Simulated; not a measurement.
Reactions of CH2BFO2, SMILES `FB1OCO1`.

Gas-phase electronic energies from the program, PBE0-D4/def2-TZVP geometries. CCSD(T)/CBS adds triple-zeta CCSD(T) − MP2 to the extrapolated MP2 energy (def2 sets, frozen cores). This one scheme is used for every species, atoms too. Open shells (•) are unrestricted, without spin–orbit coupling. Spin–orbit coupling would lower the free atoms: a little for B, C, F, O. One conformer a species, not always the lowest.

(1) Order these by ΔE at CCSD(T)/CBS, lowest first. (An estimate is asked.)
A. `FB1OCO1` + SiH₄ → `[SiH3]B1OCO1` + H–F
B. `FB1OCO1` + H₂ → `B1OCO1` + H–F
C. `FB1OCO1` + `[F][Al]([SiH3])[Cl]` → `[SiH3]B1OCO1` + `[F][Al]([F])[Cl]`
D. `FB1OCO1` → B• + C• + F• + 2 H• + 2 O•
E. `FB1OCO1` + NH₃ → `NB1OCO1` + H–F
F. `FB1OCO1` + `CC=N` → `B1OCO1` + `N=CCF`

Largest T1 diagnostic: 0.015, for `[SiH3]B1OCO1`.

## Answers

(1) C (-15.4 kJ/mol), E (+36.8 kJ/mol), B (+109.0 kJ/mol), A (+146.8 kJ/mol), F (+221.0 kJ/mol), D (+3223.9 kJ/mol).

Wall-clock times of runs on species here: PBE0-D4/def2-TZVP vibrational analysis (11 runs), 0.15 s to 1.8 min each. They ran on 2 to 4 threads of various AMD EPYC and Arm Neoverse processors (where recorded). Some shared hosts; development build.
